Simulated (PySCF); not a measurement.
Geometry (Å), X unknown:
```csv
atom,x,y,z
X1,0.00,0.00,0.00
C2,-0.02,-0.02,2.05
O3,-0.03,-0.02,3.20
C4,0.02,0.01,-2.05
O5,0.03,0.02,-3.19
C6,2.06,0.00,0.02
O7,3.20,0.00,0.03
C8,-2.05,-0.01,-0.02
O9,-3.19,-0.01,-0.03
C10,0.00,2.05,0.01
O11,0.00,3.19,0.02
C12,0.01,-2.06,-0.01
O13,0.01,-3.20,-0.01
```

Total charge 0, multiplicity 1, PBE0-D3(BJ)/def2-SVP geometry.

GIAO shieldings of the other atoms, PBE, x2c-SVPall-2c with free s on X and x2c-SVPall-2c elsewhere, two-component X2C with screened spin–orbit coupling, gas phase (PySCF).

```
              atoms  spin-free (ppm)  with spin–orbit (ppm)
O3/O5/O7/O9/O11/O13            -37.8                  -38.3
C2/C4/C6/C8/C10/C12              0.4                    5.8
```

The difference holds spin–orbit coupling.

Q: What is X, and roughly what is its own shielding with spin–orbit coupling?

A: X is molybdenum (Mo); σ = 1870 ppm at X1. The compound is SMILES [O+]#[C-]->[Mo](<-[C-]#[O+])(<-[C-]#[O+])(<-[C-]#[O+])(<-[C-]#[O+])<-[C-]#[O+], C6MoO6.

Of two timed runs behind this (inputs of 13 atoms), the shorter took 65 s of wall time and the longer 2.8 min, on one thread of Intel Xeon Platinum 8275CL. The hosts were shared with other jobs.
